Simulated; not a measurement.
`[BH2][Zn][S][SiH3]` + ethane → `[BH2][Zn][CH2]C` + `[SiH3]S`  (formal exchange of groups at a Zn–S bond)

Calculated with an electronic-structure code (gas phase, PBE0-D4/def2-TZVP geometries, no zero-point term in ΔE). CBS: MP2 limit from def2 TZ/QZ plus the TZ coupled-cluster correction, frozen cores. This one scheme is used for every species. DFT in def2-TZVPP. B3LYP here is the variant with VWN-RPA as its local correlation; programs differ in this. Scalar relativity is left out up to krypton. Each species was taken in one conformer, which may not be the lowest.

```csv
level,ΔE (kcal/mol),difference from CCSD(T)/CBS
PBE-D4,36.3,-1.2
r2SCAN-D4,38.4,0.9
PBE0-D4,37.7,0.2
B3LYP-D4,36.9,-0.6
B2PLYP,36.7,-0.8
PBE,35.9,-1.6
B3LYP,36.3,-1.2
HF/def2-TZVPP,40.8,3.3
MP2/def2-TZVPP,36.5,-1.0
MP2/CBS(def2),38.2,0.7
CCSD(T)/CBS,37.5,0
```

Largest T1 diagnostic among the species: 0.014.

In def2-TZVPP, CCSD(T) changes the Hartree–Fock value by −4.9 kcal/mol (the triples alone add −0.2 kcal/mol) and MP2 by −4.3 kcal/mol. From PBE to PBE0 (25 % exact exchange), in def2-TZVPP and without D4, ΔE moves by +1.4 kcal/mol.

Wall-clock times of runs on species here (6 to 11 atoms): PBE-D4/def2-TZVPP single point (4 runs), 0.75 to 2.6 s each; PBE0-D4/def2-TZVP relaxation (4 runs), 2.7 to 58 s each. They ran on 2 to 4 threads of AMD EPYC 7B13 or Arm Neoverse V2 (where recorded). Some hosts were shared, and the program was a development build.
